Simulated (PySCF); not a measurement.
C4H12Al2Br2, neutral, multiplicity 1. Atoms are numbered in the order given.

```xyz
20

Al     0.0000     1.7267    -0.0070
Al     0.0000    -1.7267    -0.0070
Br    -1.8169     0.0000     0.0113
C      0.0000     2.5994     1.7456
H      0.8948     3.2464     1.8668
H      0.0000     1.8645     2.5760
H     -0.8948     3.2464     1.8668
C      0.0000     2.5617    -1.7779
H      0.8948     3.2059    -1.9132
H     -0.8948     3.2059    -1.9132
H      0.0000     1.8092    -2.5924
Br     1.8169     0.0000     0.0113
C      0.0000    -2.5994     1.7456
H      0.8948    -3.2464     1.8668
H     -0.8948    -3.2464     1.8668
H      0.0000    -1.8645     2.5760
C      0.0000    -2.5617    -1.7779
H      0.8948    -3.2059    -1.9132
H      0.0000    -1.8092    -2.5924
H     -0.8948    -3.2059    -1.9132
```
Charge 0, spin multiplicity 1.

Geometry optimised at PBE-D3(BJ)/def2-SVP. The isomer is the one that the SMILES or the coordinates give; other isomers of the formula were not compared.

Level of theory: CAM-B3LYP/def2-SVP in PySCF.

Atomic charges (e):

| atom | meta-Löwdin | Löwdin | Mulliken |
|---|---|---|---|
| Al1 | 0.76 | 0.39 | 0.70 |
| Al2 | 0.76 | 0.39 | 0.70 |
| Br3 | -0.24 | 0.01 | -0.35 |
| C4 | -0.58 | -0.32 | -0.32 |
| H5 | 0.11 | 0.04 | 0.05 |
| H6 | 0.11 | 0.04 | 0.05 |
| H7 | 0.11 | 0.04 | 0.05 |
| C8 | -0.58 | -0.32 | -0.32 |
| H9 | 0.11 | 0.04 | 0.05 |
| H10 | 0.11 | 0.04 | 0.05 |
| H11 | 0.11 | 0.04 | 0.05 |
| Br12 | -0.24 | 0.01 | -0.35 |
| C13 | -0.58 | -0.32 | -0.32 |
| H14 | 0.11 | 0.04 | 0.05 |
| H15 | 0.11 | 0.04 | 0.05 |
| H16 | 0.11 | 0.04 | 0.05 |
| C17 | -0.58 | -0.32 | -0.32 |
| H18 | 0.11 | 0.04 | 0.05 |
| H19 | 0.11 | 0.04 | 0.05 |
| H20 | 0.11 | 0.04 | 0.05 |
